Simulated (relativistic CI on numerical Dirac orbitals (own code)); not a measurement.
## Radial parameters of Pa LIII

Computed by Dirac-Coulomb-Breit CI, KLI orbitals optimised for each configuration, model QED, unscaled Slater integrals (own radial code, finite nucleus).

Slater integrals F^k, G^k are unscaled and averaged over j, outside the closed core [Ar] 3d10; ζ comes from projecting the Hamiltonian with its Breit term on Σ l·s of the shell.

- 4s2 4p6 4d3: F^2(4d,4d) = 320360, F^4(4d,4d) = 218380, ζ(4d) = 180050 cm⁻¹; <r>(4d) = 0.311, <r^2>(4d) = 0.1107 (bohr units).
- 4s2 4p6 4d2 4f: F^2(4d,4d) = 320170, F^4(4d,4d) = 218250, ζ(4d) = 179870, F^2(4d,4f) = 324160, F^4(4d,4f) = 210050, G^1(4d,4f) = 313780, G^3(4d,4f) = 222200, G^5(4d,4f) = 165070, ζ(4f) = 37192 cm⁻¹; <r>(4d) = 0.3112, <r^2>(4d) = 0.1109, <r>(4f) = 0.2854, <r^2>(4f) = 0.09181 (bohr units).
- 4s2 4p5 4d4: ζ(4p) = 1.4846e+06, F^2(4d,4d) = 320300, F^4(4d,4d) = 218330, F^2(4p,4d) = 319560, G^1(4p,4d) = 392820, G^3(4p,4d) = 252270, ζ(4d) = 179530 cm⁻¹; <r>(4p) = 0.3116, <r^2>(4p) = 0.1103, <r>(4d) = 0.3111, <r^2>(4d) = 0.1108 (bohr units).

**Question.** Give the Racah parameters of the d shell in 4s2 4p6 4d3.

**Answer.** B = F²/49 − 5F⁴/441 = 4062 cm⁻¹ and C = 35F⁴/441 = 17331 cm⁻¹.

Averages of the first 10 configurations, taken without configuration mixing, which lowers the lowest level and can move excited configurations by several eV; other configurations of the list can lie among them:

| Configuration | Parity | States | Average energy above the lowest level (eV) |
| --- | --- | --- | --- |
| 4s2 4p6 4d3 | even | 120 | 103.9 |
| 4s2 4p6 4d2 4f | odd | 630 | 407.4 |
| 4s2 4p5 4d4 | odd | 1260 | 464.0 |
| 4s 4p6 4d4 | even | 420 | 813.4 |
| 4s 4p6 4d3 4f | odd | 3360 | 1114.0 |
| 4s2 4p6 4d2 5s | even | 90 | 990.2 |
| 4s2 4p6 4d 4f 5s | odd | 280 | 1292.8 |
| 4s2 4p6 4d2 5p | odd | 270 | 1143.5 |
| 4s2 4p6 4d2 5d | even | 450 | 1310.5 |
| 4s2 4p5 4d3 5s | odd | 1440 | 1348.0 |

Time and hardware: the calculation behind this took 1.4 s of wall time on one thread of Arm Neoverse V2. The host was shared with other jobs.
